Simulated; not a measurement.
All-electron calculation, scalar-relativistic Kohn-Sham, exchange-only LDA, spin-polarised, spherical densities, finite nucleus; open shells are filled with parallel spins first (spin-orbit coupling, left out, can overturn this in heavy ions); Fermi nuclear charge, rms radius of each element as measured or else 0.836 A^(1/3) + 0.57 fm. Program: a radial shooting solver on a logarithmic mesh with Libxc functionals. Response by self-consistent Sternheimer equations with the Hartree and adiabatic exchange-only LDA kernel, the relativistic mass of each level held fixed and spin-orbit coupling left out. For heavy and open-shell atoms this level of theory can miss by tens of per cent. Estimate the static dipole polarisabilities of Ge ([Ar] 3d10 4s2 4p2) and I+ ([Kr] 4d10 5s2 5p4) and the C6 coefficients of the three pairs.

Answer. alpha = 51.29 and 21.20 bohr^3; C6 = 453.8 (Ge-Ge), 271.8 (Ge-I+), 185.5 (I+-I+) hartree bohr^6.

Cost: of two timed runs behind this, the shorter needed 0.93 s of wall time and the longer 4.7 s, on one thread (processor not recorded).
